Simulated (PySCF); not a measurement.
Job file and geometry (Å, from GFN2-xTB) of an NMR shielding run on methyl selenocyanate (SMILES N#C[Se]C), PySCF 2.14.0, density-fitted response routines, GIAO PBE0/pcSseg-1 NMR shielding, non-relativistic, gas phase; density fitting, a coarse starting grid and PySCF grid level 2 are the driver's defaults:

```
$ OMP_NUM_THREADS=1 python probes_run.py task.json out

{"job": {"kind": "nmr", "xc": "PBE0", "basis": "pcSseg-1"}, "charge": 0, "multiplicity": 1}
C     -1.017167    -0.006871     0.114125
Se     0.460478    -1.288309     0.266338
C      1.787170    -0.052851     0.150187
N      2.625631     0.726143     0.076939
H     -0.947582     0.510077    -0.839512
H     -1.938058    -0.582004     0.164996
H     -0.967139     0.698719     0.939441
```

Question: Write the output of this run.

Answer: 
```
coarse grid: 30232 points
cycle   1  E = -2533.5186217764  dE = -5.980e-01  |g| = 8.025e-01  |ddm| = 2.705e+00
cycle   2  E = -2533.3391284969  dE =  1.795e-01  |g| = 1.089e+00  |ddm| = 1.119e+00
cycle   3  E = -2533.5381916906  dE = -1.991e-01  |g| = 4.266e-01  |ddm| = 9.958e-01
cycle   4  E = -2533.5761225683  dE = -3.793e-02  |g| = 7.387e-02  |ddm| = 2.581e-01
cycle   5  E = -2533.5768547628  dE = -7.322e-04  |g| = 1.758e-02  |ddm| = 7.361e-02
cycle   6  E = -2533.5769339829  dE = -7.922e-05  |g| = 4.164e-03  |ddm| = 2.132e-02
cycle   7  E = -2533.5769381508  dE = -4.168e-06  |g| = 1.010e-03  |ddm| = 3.628e-03
final grid: 62600 points
cycle   8  E = -2533.5769326627  dE =  2.481e-07  |g| = 1.482e-03  |ddm| = 1.896e-03
cycle   9  E = -2533.5769315218  dE =  1.141e-06  |g| = 2.714e-03  |ddm| = 2.670e-03
cycle  10  E = -2533.5769331009  dE = -1.579e-06  |g| = 5.173e-04  |ddm| = 1.758e-03
cycle  11  E = -2533.5769331603  dE = -5.934e-08  |g| = 3.348e-05  |ddm| = 3.845e-04
cycle  12  E = -2533.5769331606  dE = -2.769e-10  |g| = 8.217e-06  |ddm| = 4.370e-05
converged SCF energy = -2533.5769331606

GIAO shielding tensors (ppm)
atom      isotropic    diamagn.    paramagn.     s11        s22        s33       span
  0 C      168.495     247.921     -79.426    144.893    170.783    189.808     44.914
  1 Se    1720.508    2995.641   -1275.134   1324.714   1550.372   2286.437    961.723
  2 C       69.151     262.548    -193.397    -48.018    -39.608    295.080    343.098
  3 N      -85.943     337.992    -423.934   -287.692   -242.514    272.378    560.071
  4 H       28.904      29.486      -0.583     22.907     26.839     36.966     14.059
  5 H       30.041      28.547       1.495     24.699     26.324     39.101     14.403
  6 H       28.904      29.270      -0.367     22.906     26.839     36.966     14.059
```

Relativistic effects, spin–orbit coupling among them, are left out; they matter for Se and for the light atoms bonded to it.

Size and cost of the density-fitted run: 107 basis functions, about 8 core-seconds.
